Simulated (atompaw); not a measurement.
# Building the PAW (atompaw) potential for Al (Z = 13) (PBEsol, scalar-relativistic).

* Element: Al
* Generator: atompaw 4.2.0.5
* Type: PAW
* Functional: PBEsol
* Relativity: scalar-relativistic
* Frozen core: [Ne]
* Valence charge: 3
* Reference configuration: 3s1 3p2
* Partial waves: 3s (bound): rc 2.35 bohr; 3s channel at 3.95 Ry: rc 2.35 bohr; 3p (bound): rc 2.35 bohr; 3p channel at 3.3 Ry: rc 1.95 bohr; 3d channel at 0.35 Ry: rc 2.35 bohr; 3d channel at 1.25 Ry: rc 2.35 bohr
* Local potential: troulliermartins scheme with l = 3 at 0 Ry, radius 2.35 bohr
* Core correction: smooth core density matched at 1.40 bohr
* Augmentation charge: besselshape compensation charge, radius 1.85 bohr; PAW radius 2.35 bohr; waves and projectors: custom rrkj gramschmidtortho

All-electron outer shells of the reference configuration (PBEsol, scalar-relativistic, ld1.x):

| shell | level (eV) | outermost node (bohr) | outermost maximum (bohr) |
| --- | --- | --- | --- |
| 2s | -109.67 | 0.16 | 0.50 |
| 2p | -71.35 | – | 0.43 |
| 3s | -8.53 | 0.80 | 2.06 |
| 3p | -3.32 | 0.81 | 2.58 |

What the tests gave:

```
Cutoffs needed                                           : 6 Ry and 10 Ry (the cutoffs (Ry, on a coarse ladder) from which the occupation-weighted sum of valence levels, in a spherical-Bessel basis at the reference potential, stays within 10 and 1 mRy of its value at 400 Ry)
Ghost test                                               : no extra level below or beside the all-electron valence levels (s, p, d, f tested) (spherical-Bessel basis up to 400 Ry, 20 bohr box)
Lowest eigenvalue of the overlap operator                : 0.68 (s channel)
Overlap eigenvalues printed by atompaw (projector basis) : 0.235, 0.703, 0.939, 5.58, 7.15, 10.1
Share of each valence orbital outside the PAW sphere     : 3s 50 %, 3p 72 %
```

Generation and tests took about 2.7 s on one core of a shared server CPU.
